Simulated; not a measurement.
Reactions of `F[SiH2]S[SiH2]Cl`.

Isolated molecules relaxed with PBE0-D4/def2-TZVP; ΔE leaves out vibrations. CCSD(T)/CBS is the MP2 limit (def2-TZVPP, def2-QZVPP) plus CCSD(T) − MP2 in def2-TZVPP, frozen cores. This one scheme is used for every species. Functionals use def2-TZVPP. B3LYP here is the variant with VWN-RPA as its local correlation; programs differ in this. For Ga, Ge outer-core shells are correlated without core-valence functions, which leaves a few kJ/mol of doubt a bond. Scalar relativity is left out up to krypton. One conformer a species, not always the lowest.

| reaction | CCSD(T)/CBS(def2) (kJ/mol) |
| --- | --- |
| `F[SiH2]S[SiH2]Cl` + `FC(F)(F)C1=CC(C(F)(F)F)=[O+][Ga-]([F])([Cl])[O]1` → `Cl[SiH2]S[SiH2]Cl` + `FC(F)(F)C1=CC(C(F)(F)F)=[O+][Ga-]([F])([F])[O]1` | ? |
| `F[SiH2]S[SiH2]Cl` + `COCF` → `CO[SiH2]S[SiH2]F` + `FCCl` | 27 |
| `F[SiH2]S[SiH2]Cl` + `C[O][Ga]([NH2])[NH2]` → `CO[SiH2]S[SiH2]Cl` + `[NH2][Ga]([NH2])[F]` | 0 |
| `F[SiH2]S[SiH2]Cl` + `[SiH3][NH][GeH3]` → `Cl[SiH2][NH][GeH3]` + `F[SiH2]S[SiH3]` | -17 |

Fill in the missing values. (An estimate is asked.)

The calculation gave: `F[SiH2]S[SiH2]Cl` + `FC(F)(F)C1=CC(C(F)(F)F)=[O+][Ga-]([F])([Cl])[O]1` → `Cl[SiH2]S[SiH2]Cl` + `FC(F)(F)C1=CC(C(F)(F)F)=[O+][Ga-]([F])([F])[O]1`: +72.8 kJ/mol.

Largest T1 diagnostic: 0.015, for `FC(F)(F)C1=CC(C(F)(F)F)=[O+][Ga-]([F])([F])[O]1`.

Wall-clock times of runs on species here (5 to 17 atoms): PBE0-D4/def2-TZVPP single point (13 runs), 0.6 to 12 s each on 2 to 11 threads, plus one NVIDIA H100 GPU for 4 of the runs; PBE0-D4/def2-TZVP vibrational analysis (7 runs), 9.5 s to 8.5 min each on 2 to 4 threads. They ran on various AMD EPYC, Arm Neoverse and Intel Xeon processors (where recorded). Some hosts and some GPUs were shared, so the times are rough. The program was a development build.
